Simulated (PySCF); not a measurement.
Molecule: SMILES [GeH3][Se][GeH3], Ge2H6Se.

Cartesian coordinates in Å; atom numbers follow the order of the lines, from 1:
```xyz
9

Ge    1.6065    0.5800    0.2753
Se   -0.0686    0.8819   -1.3111
Ge   -1.6086   -0.5211   -0.2746
H     2.0266   -0.8614    0.3739
H     2.7826    1.4062   -0.1483
H     1.1630    1.0190    1.6442
H    -1.0883   -1.9281   -0.1596
H    -2.8525   -0.5244   -1.1100
H    -1.9472   -0.0461    1.1121
```

Frames of a GFN2-xTB Langevin trajectory at 300 K; GIAO PBE0/pcSseg-1 shieldings in PySCF, gas phase, non-relativistic; equivalent atoms averaged within each frame.

Shifts are taken against calculated references (same method and geometry level): $^{73}$Ge (σref 1330.96) vs GeMe4; $^{77}$Se (σref 1758.31) against Me2Se; TMS for $^{1}$H (σref 31.72). The references are static minima.

Question: How do the shifts (ppm) fluctuate along the trajectory?

Answer: 
```csv
time (fs),Ge1/Ge3,Se2,H4/H5/H6/H7/H8/H9
optimised geometry,-177,-734,4.44
250,-166,-721,4.87
425,-177,-663,4.59
625,-166,-796,4.54
800,-144,-690,5.00
1000,-186,-754,4.52
mean of frames,-168,-725,4.71
standard deviation,16,52,0.22
```

5 frames give an uncertainty of the mean of about the standard deviation over 2.2 at best, since frames this close in time may not be independent; classical motion lacks zero-point vibration, and the reference would need the same averaging.

Time and hardware: 6 timed runs behind this (PBE0/pcSseg-1 NMR shielding; inputs of 9 atoms) took 14 to 17 s of wall time each (median 14 s), on one thread of Arm Neoverse V2 (where recorded). Some hosts were shared with other jobs.
